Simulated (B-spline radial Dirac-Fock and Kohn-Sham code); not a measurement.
What relativity does to the binding energies of Bk³⁵⁺

System: the Bk³⁵⁺ ion, [Kr] 4d10 4f14 5s2.

Both columns are ΔSCF binding energies of the configuration average from a radial atomic solver: non-relativistic Hartree-Fock with a point nucleus, and Dirac-Fock with a finite nucleus and the Coulomb interaction alone, averaged over the two j levels with weights 2j+1.

```tsv
shell	Hartree-Fock (eV)	Dirac-Fock (eV)	shift (eV)	shift (%)
1s	113902.2	133607.9	+19705.74	+17.30
2s	21031.6	26544.5	+5512.89	+26.21
2p	20395.5	22320.3	+1924.80	+9.44
3s	6251.5	7700.7	+1449.23	+23.18
3p	5937.9	6508.1	+570.25	+9.60
3d	5361.4	5349.2	-12.16	-0.23
4s	2412.1	2835.2	+423.11	+17.54
4p	2261.5	2429.6	+168.02	+7.43
4d	1986.2	1990.4	+4.27	+0.21
4f	1605.2	1572.1	-33.10	-2.06
5s	1208.7	1352.9	+144.13	+11.92
```

Relativity binds 1s, 2s, 2p, 3s, 3p, 4s, 4p, 4d, 5s more strongly, among those listed most of all 2s in relative terms, and 3d, 4f more weakly, because the contracted s and p shells screen the nucleus better.

Values without a named source are computed, but for edge energies of neutral atoms, which are taken from tables.
